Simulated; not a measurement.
The numbers below are computed, except where a source is named.
All-electron atom: Og in [Rn] 5f14 6d10 7s2 7p6 (a chosen configuration; the ground configuration is not known). Code: a radial shooting solver on a logarithmic mesh with Libxc functionals. Model: scalar-relativistic Kohn-Sham, LDA (Slater exchange, Perdew-Wang correlation), spin-polarised, spherical densities, point nucleus; hard spherical wall at 15 bohr.

Local quantities along the radius. ELF = 1/(1 + alpha^2) is the electron localisation function; alpha = (tau - tau_W)/tau_unif compares the Pauli kinetic energy density with that of the uniform gas (summed over spins). tau is taken from the large components.

```
   r/bohr * ELF (the largest magnitude, 1, reaches the edge; | marks zero)
 0.001155 |                                                      *
 0.001603 |                                                      *
 0.002243 |                                                      *
 0.003114 |                                                      *
 0.004357 |                                                    *
 0.006048 |                                              *
 0.008464 |                            *
  0.01184 |                 *
  0.01644 |                          *
  0.02301 |                                       *
  0.03194 |                                      *
  0.04469 |                     *
  0.06204 |                        *
  0.08682 |                                     *
   0.1205 |                      *
   0.1686 |                           *
    0.236 |                                    *
   0.3276 |                *
   0.4584 |                                  *
   0.6364 |                           *
   0.8905 |                          *
    1.236 |                             *
     1.73 |                        *
    2.401 |                               *
     3.36 |                                 *
    4.702 |                *
    6.528 |*
    9.134 *
```

On this mesh the ELF has minima near r = 0.012, 0.053, 0.14, 0.33, 0.75, 1.7 bohr, which separate the shells, and maxima near 0.027 (0.76), 0.087 (0.69), 0.20 (0.68), 0.46 (0.63), 1.1 (0.55), 2.8 (0.64).

Self-consistent cycle (total energy in hartree, residual of the potential): 1: -54471.42557, 2e+01; 2: -54472.74424, 1e+01; 3: -54466.47455, 2e+00; 4: -54465.26777, 2e-01; 5: -54465.22686, 2e-02; 6: -54465.23529, 3e-03; 7: -54465.23591, 4e-04; 8: -54465.23602, 2e-04; 9: -54465.23601, 7e-05; 10: -54465.23601, 2e-05; 11: -54465.23601, 3e-07; 12: -54465.23601, 3e-08; 13: -54465.23601, 1e-08.

Cost: the run behind this took 0.54 s of wall time on one thread (processor not recorded).
